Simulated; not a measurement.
Gas-phase electronic energies from the program, PBE0-D4/def2-TZVP geometries. CBS: MP2 limit from def2 TZ/QZ plus the TZ coupled-cluster correction, frozen cores. Functionals use def2-TZVPP. For Se outer-core shells are correlated without core-valence functions, which leaves a few kJ/mol of doubt a bond. Scalar relativity is left out up to krypton. One conformer a species, not always the lowest.

Consider the ligand exchange at a B–Se bond: `B[Se][SiH2]F` + `N=C(O)Cl` → `BOC(=N)Cl` + `F[SiH2][SeH]`.

```tsv
level	ΔE (kJ/mol)
r2SCAN-D4	-9.7
r2SCAN	-9.7
SCS-MP2/def2-QZVPP	-17.0
MP2/CBS(def2)	-8.9
```

(1) What does CCSD(T)/CBS give? (An estimate is asked.)

Largest T1 diagnostic among the species: 0.014.

Results:

(1) Computed: -14.4 kJ/mol. The listed levels differ from it by 4.7, 4.7, -2.6, 5.5 kJ/mol.

In def2-TZVPP, CCSD(T) changes the Hartree–Fock value by +12.4 kJ/mol (the triples alone add +2.5 kJ/mol) and MP2 changes it by +17.9 kJ/mol.

CCSD(T)/CBS has its own doubt, a few kJ/mol and more with outer-core shells, so smaller differences from it don't rank the levels.

Wall-clock times of runs on species here (6 to 8 atoms): PBE0-D4/def2-TZVPP single point (4 runs), 1.2 to 6 s each on 2 to 4 threads; PBE0-D4/def2-TZVP vibrational analysis (3 runs), 58 s to 3.9 min each on 2 threads. They ran on various Arm Neoverse and Intel Xeon processors (where recorded). Some hosts were shared, and the program was a development build.
